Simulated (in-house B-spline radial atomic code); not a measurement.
A calculation on Ce+: its settings, and results tabulated from the run. Method: Dirac-Kohn-Sham PBE, spherical fractional occupations, Fermi nucleus of rms radius 4.8771 fm. Calculated with a radial B-spline atomic code at the basis-set limit.

Command:
```bash
python run_scf.py task.json out
```
Settings (nuclear radius in fm, mass in u):
```
Z                58
configuration    [Xe] 4f1 5d2
hamiltonian      dirac
method           pbe,pbe
spin_polarised   False
nucleus          fermi
rms_radius       4.8771
atomic_mass      139.90545
speed_of_light   137.035999084
```

Output (hartree, bohr):
```
 radial grid: 81 intervals, B-splines of order 8, outer radius 60 bohr

 iter        energy (Eh)    residual
    1       -8854.785902    5.59e-01
    2       -8857.543520    4.40e-01
    3       -8864.329321    6.36e-02
    4       -8864.521917    1.09e-02
    5       -8864.530428    6.98e-03
    6       -8864.533222    1.53e-03
    7       -8864.533298    5.39e-04
    8       -8864.533314    3.44e-05
    9       -8864.533314    1.35e-06
   10       -8864.533314    1.37e-07

 total energy                     -8864.53331
 kinetic                            9509.4645
 electron-nucleus                 -21582.8303
 Hartree                            3418.8401
 exchange-correlation               -210.0076

 first-order corrections (not in the total)
   Gaunt                             8.2633
   retardation                      -0.8623
   frequency dependence             -0.0928
   self-energy                       5.6802
   Uehling                          -0.8374
   Wichmann-Kroll                    0.0224
   recoil                            0.0229

 orbital      occ     eigenvalue          <r>       <r^2>       <1/r>     <1/r^2>       r_max    small
 1s1/2      2.000     -1478.6149    0.0245735  0.00082087     63.3416     8919.79     0.01574  4.61e-02
 2s1/2      2.000      -236.7693     0.104744   0.0130033     14.9323     1082.27     0.08922  1.00e-02
 2p1/2      2.000      -223.5605     0.087947  0.00953444     14.9148     346.207     0.06798  1.00e-02
 2p3/2      4.000      -207.1485    0.0941513   0.0107957     13.5092     248.693     0.07324  9.44e-03
 3s1/2      2.000       -51.0954     0.278291   0.0886251     5.38885      225.55      0.2548  3.07e-03
 3p1/2      2.000       -45.5000     0.268065   0.0835232     5.30168     72.2795      0.2416  3.01e-03
 3p3/2      4.000       -42.2748     0.280227   0.0910559     4.95158     52.5481       0.253  2.84e-03
 3d3/2      4.000       -32.4896     0.251347   0.0745706     4.81646      29.113      0.2034  2.72e-03
 3d5/2      6.000       -31.7971     0.255161   0.0767087     4.72756     27.8244      0.2066  2.67e-03
 4s1/2      2.000       -10.4513     0.637278    0.458296     2.23317     52.8846      0.5935  9.45e-04
 4p1/2      2.000        -8.3728     0.656063    0.489529     2.12931     16.4615      0.6028  8.79e-04
 4p3/2      4.000        -7.6801     0.683246    0.530694     2.01474     12.0788      0.6271  8.25e-04
 4d3/2      4.000        -4.2670     0.738619    0.632756     1.79683     5.91173       0.648  6.81e-04
 4d5/2      6.000        -4.1456     0.748292    0.649317     1.76854     5.65145      0.6559  6.66e-04
 5s1/2      2.000        -1.6313      1.52369     2.60921    0.872745     9.48537       1.375  2.08e-04
 5p1/2      2.000        -1.0689      1.71374     3.32845    0.768278     2.60807       1.505  1.65e-04
 5p3/2      4.000        -0.9697      1.79704     3.66156    0.727134     1.91165       1.572  1.51e-04
 4f5/2      0.429        -0.3456      1.10671     1.63481     1.20954     1.95973      0.7059  3.40e-04
 4f7/2      0.571        -0.3335      1.11975     1.67832     1.19785     1.92343      0.7106  3.35e-04
 5d3/2      0.800        -0.2694      2.81438     9.39891    0.463625    0.503469       2.158  6.28e-05
 5d5/2      1.200        -0.2618      2.87009     9.77771    0.454163    0.476229       2.196  6.04e-05
```


For the Dirac Hamiltonian the kinetic term is c α·p + (β - 1)c².

The run behind this took 1.7 s of wall time on one thread (processor not recorded).
